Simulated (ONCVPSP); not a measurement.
**Transferability test, ONCV potential for Po**

| Quantity | Value |
| --- | --- |
| Element | polonium (Po) |
| Generator | ONCVPSP 4.0.1 |
| Type | optimised norm-conserving Vanderbilt (ONCV) |
| Functional | LDA (Perdew-Zunger) |
| Relativity | fully relativistic |
| Frozen core | [Kr] 4d10 4f14 |
| Valence charge | 24 |
| Reference configuration | 5s2 5p6 5d10 6s2 6p1 (charge +3) |
| Partial waves | 5s+6s: rc 1.50 bohr, ncon 4, nbas 8, qcut 9.2 1/bohr, 2 projectors; 5p+6p: rc 1.65 bohr, ncon 4, nbas 8, qcut 6.5 1/bohr, 2 projectors; 5d: rc 1.10 bohr, ncon 4, nbas 8, qcut 9.5 1/bohr, 2 projectors, debl 1.8 Ha |
| Local potential | polynomial inside 0.85 bohr (lpopt 5, dvloc0 3 Ha) |
| Core correction | Teter function, fcfact 5.75, rcfact 1.75 |

Open shells are filled in proportion to 2j + 1.

In the d channel the program set the typed energies aside and used -2.233, 0.250 Ha (j = l + 1/2; the other j can differ).

Energies are relative to the spin-unpolarised reference configuration 5s2 5p6 5d10 6s2 6p1; without spin polarisation the order of configurations can differ from experiment.

| valence configuration | charge | ΔE all-electron (eV) | error AE − PS (meV) |
| --- | --- | --- | --- |
| 5s2 5p6 5d10 6s2 6p4 | 0 | -53.224 | -3.5 |
| 5s2 5p6 5d10 6s2 6p2 | +2 | -26.116 | -1.0 |

Question: What are ΔE and the potential's error for 5s2 5p6 5d10 6s2 6p3.5?

Answer: ΔE = -49.343 eV all-electron; the error (AE − PS) is -3.1 meV.

Question: What are ΔE and the potential's error for 5s2 5p6 5d10 6s2 6p3?

Answer: ΔE = -43.607 eV all-electron; the error (AE − PS) is -2.5 meV.

Note: ghosts flagged at negative energy: s at -30.6 eV; no localised positive-energy state flagged. A true bound ghost makes a file unfit for plane-wave use.

The ONCVPSP run behind this took 7.3 s (wall time) on one thread (processor not recorded).
